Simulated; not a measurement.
`[NH2][Zn][AlH][Cl]` + `C#C[SiH2]CC` → `C[CH2][Zn][NH2]` + `C#C[SiH2][AlH][Cl]`  (redistribution)

Isolated molecules relaxed with PBE0-D4/def2-TZVP; ΔE leaves out vibrations. CCSD(T)/CBS is the MP2 limit (def2-TZVPP, def2-QZVPP) plus CCSD(T) − MP2 in def2-TZVPP, frozen cores. DFT in def2-TZVPP. B3LYP here is the variant with VWN-RPA as its local correlation; programs differ in this. Scalar relativity is left out up to krypton. Each species was taken in one conformer, which may not be the lowest.

CCSD(T)/CBS gives +58.7 kJ/mol.

Q: Another level gave +56.5 kJ/mol. Which?
A. PBE0/def2-TZVPP
B. B3LYP-D4/def2-TZVPP
C. HF/def2-TZVPP
D. PBE/def2-TZVPP

A: A. PBE0 56.5, HF/def2-TZVPP 75.9, PBE 51.5, B3LYP-D4 60.9 kJ/mol.

Largest T1 diagnostic among the species: 0.015.

In def2-TZVPP, CCSD(T) changes the Hartree–Fock value by −19.2 kJ/mol (the triples alone add −2.4 kJ/mol) and MP2 changes it by −20.6 kJ/mol. From PBE to PBE0 (25 % exact exchange), in def2-TZVPP and without D4, ΔE moves by +5.0 kJ/mol.

CCSD(T)/CBS has its own doubt, a few kJ/mol, so smaller differences from it don't rank the levels.

Wall times of runs on species here (7 to 13 atoms): PBE0-D4/def2-TZVPP single point (4 runs), 1.8 to 4.1 s each; PBE0-D4/def2-TZVP vibrational analysis (3 runs), 88 s to 2.7 min each. They ran on 2 to 4 threads of Arm Neoverse V1 or Arm Neoverse V2 (where recorded). Some hosts were shared, and the program was a development build.
